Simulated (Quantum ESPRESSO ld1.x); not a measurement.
Species: Ta LX. Configuration: [Ne] 3s2 3p2. All-electron calculation, scalar-relativistic Kohn-Sham, LDA (Slater exchange, Perdew-Zunger correlation), spin-polarised, spherical densities, point nucleus; open shells are filled with parallel spins first. Program: ld1.x of Quantum ESPRESSO 7.5.

Unscreened Slater integrals over Kohn-Sham orbitals (eV). They are taken over the spin-up orbitals.

integral    value
F0(3p,3p)  132.68
F2(3p,3p)  66.245
F0(3p,3s)  131.03
G1(3p,3s)  84.637
F0(3p,2p)  175.35
F2(3p,2p)  45.774
G0(3p,2p)  18.366
G2(3p,2p)  20.388
F0(3p,2s)  170.58
G1(3p,2s)  14.529
F0(3s,3s)  129.80
F0(3s,2p)  169.64
G1(3s,2p)  18.001
F0(3s,2s)  166.49
G0(3s,2s)  14.527
F0(2p,2p)  356.44
F2(2p,2p)  168.75
F0(2p,2s)  331.24
G1(2p,2s)  189.54
F0(2s,2s)  315.46

Derived for the open shells (J is the average intra-shell exchange parameter used in DFT+U). 3p: J = F2/5 = 13.25 eV.

The run behind this took 1.2 s (wall time) on one thread (processor not recorded).
